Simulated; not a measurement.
Reactions of `C=C[O][AlH][SnH3]`.

Isolated molecules relaxed with PBE0-D4/def2-TZVP; ΔE leaves out vibrations. CBS: MP2 limit from def2 TZ/QZ plus the TZ coupled-cluster correction, frozen cores. def2 core potentials past Kr. For Ge, In, Sn outer-core shells are correlated without core-valence functions, which leaves a few kJ/mol of doubt a bond. Scalar relativity is left out up to krypton. One conformer a species, not always the lowest.

(1) Order these by ΔE at CCSD(T)/CBS, lowest first. (An estimate is asked.)
A. `C=C[O][AlH][SnH3]` + `[OH][GeH2][OH]` → `C=C[O][AlH][OH]` + `[OH][GeH2][SnH3]`
B. `C=C[O][AlH][SnH3]` + `OCBCl` → `ClB[CH2][SnH3]` + `C=C[O][AlH][OH]`
C. `C=C[O][AlH][SnH3]` + `[SiH3][InH2]` → `[SiH3][AlH][SnH3]` + `C=C[O][InH2]`
D. `C=C[O][AlH][SnH3]` + `CCO` → `CC[O][SnH3]` + `C=C[O][AlH2]`

Largest T1 diagnostic: 0.017, for `C=C[O][InH2]`.

Answers

(1) B (-209.7 kJ/mol), A (-96.6 kJ/mol), D (+29.6 kJ/mol), C (+105.4 kJ/mol).

Wall-clock times of runs on species here: PBE0-D4/def2-TZVP vibrational analysis (9 runs), 27 s to 2.9 min each. They ran on 2 to 4 threads of various AMD EPYC and Arm Neoverse processors (where recorded), plus one NVIDIA H100 GPU for one of the runs. Some shared hosts and GPUs; development build.
